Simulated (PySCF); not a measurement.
Ionisation energy of Bh(65+) by level of theory

Bh(65+) [Kr] 4d6 (5D) → Bh(66+) [Kr] 4d5 (6S), as a difference of total energies. Calculation: PySCF 2.14, in an uncontracted even-tempered set (17 s from 11 bohr⁻², ratio 2.5; 14 p from 14 bohr⁻², ratio 2.5; 8 d from 14 bohr⁻², ratio 2.5; 4 f from 63 bohr⁻², ratio 2.7; 3 g from 95 bohr⁻², ratio 2.7); scalar relativity by spin-free X2C-1e. Correlated levels: outer shells: [Ar] 3d10 frozen; virtual orbitals above 40 to 60 times the deepest correlated orbital energy dropped. The calculations carry no spin-orbit coupling.

| method | ionisation energy (eV) |
| --- | --- |
| UHF | 4615.7 |
| MP2 (outer shells) | 4616.0 |
| SCS-MP2 (outer shells) | 4616.1 |
| CCSD (outer shells) | 4616.0 |
| CCSD(T) (outer shells) | 4616.0 |

Spin-orbit coupling is strong in these open shells (close to jj coupling). The scalar numbers leave it out and a first-order estimate fails, so it can dominate the gap to the real levels.

Breit and QED terms and the two-electron picture change are absent.

For comparison: 4580 ± 30 eV (theoretical estimate listed by NIST; NIST Atomic Spectra Database, ionization energies).
